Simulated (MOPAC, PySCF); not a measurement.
C5H11F3Si, SMILES `[SiH3][C@](CC)(C(F)(F)F)C` (C–C–C–Si torsion 56°), neutral singlet in the gas phase. 

Cartesian coordinates (Å):
```xyz
20

C      1.8020    -1.1975    -0.2479
C      1.2299     0.1192     0.2761
C     -0.2834     0.3404     0.0143
C     -0.5838     0.4777    -1.4910
Si    -1.3189    -1.1174     0.7462
C     -0.6972     1.6343     0.7088
F     -1.9739     1.9716     0.4455
F     -0.5872     1.5366     2.0523
F      0.0626     2.6833     0.3326
H      1.6666    -1.3058    -1.3349
H      2.8825    -1.2483    -0.0450
H      1.3399    -2.0739     0.2344
H      1.4105     0.1843     1.3610
H      1.7789     0.9615    -0.1778
H     -0.2923    -0.4316    -2.0337
H     -0.0243     1.3250    -1.9196
H     -1.6539     0.6519    -1.6759
H     -0.7469    -1.5686     2.0448
H     -2.7332    -0.6959     0.9344
H     -1.2779    -2.2468    -0.2246
```
Charge 0, spin multiplicity 1.

All levels are single points at this geometry (B3LYP-D3(BJ)/def2-SVP); Pople sets use spherical d functions. Orbital energies aren't observables, and empty levels follow the basis.

| level | HOMO (eV) | LUMO (eV) | gap (eV) | dipole (D) | vertical IE, Delta-SCF (eV) |
|---|---|---|---|---|---|
| B3LYP-D3(BJ)/def2-TZVP in PySCF | -8.48 | 0.38 | 8.86 | 2.33 | 10.49 |
| M06-2X/def2-TZVP in PySCF | -9.81 | 1.29 | 11.10 | 2.45 | 10.72 |
| B3LYP/6-311+G** in PySCF | -8.55 | -0.20 | 8.35 | 2.54 | – |
| B3LYP/6-31G* in PySCF | -8.25 | 0.94 | 9.19 | 2.02 | 10.35 |
| SVWN5/6-31G* in PySCF | -7.20 | 0.04 | 7.24 | 1.94 | 10.04 |
| AM1 in MOPAC | -11.24 | 0.71 | 11.95 | 2.41 | – |
